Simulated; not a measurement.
The gradient vanishes at this geometry of C2H5N (point group Cs).

```xyz
8

C      1.1840     0.2933    -0.0823
C      0.0538    -0.3651     0.2354
N     -1.2321    -0.0125    -0.0992
H      1.1747     1.2156    -0.6660
H      2.1472    -0.0900     0.2439
H      0.1091    -1.2864     0.8222
H     -1.4191     0.8197    -0.6415
H     -2.0176    -0.5746     0.1874
```
Charge 0, spin multiplicity 1.

Question: Minimum or saddle, according to PBE-D3(BJ)/def2-TZVP, restricted as run?

Answer: First-order saddle, 406i cm⁻¹. Modes (cm⁻¹): 406i, 410, 445, 670, 739, 925 (the lowest ones). The lowest imaginary mode moves mainly H8, H7. Stepping along it and relaxing lowers the energy by 0.76 kcal/mol: the bonds are kept (that point against this one: another conformation, C–C–N–H torsions 18/152° against 0/180°), and the point group is then C1 (minimum). The finite-difference Hessian keeps the D3 coordination weights fixed. Another start of this set ends 2.06 kcal/mol lower than the final point ([H]/N=C/C; Cs).
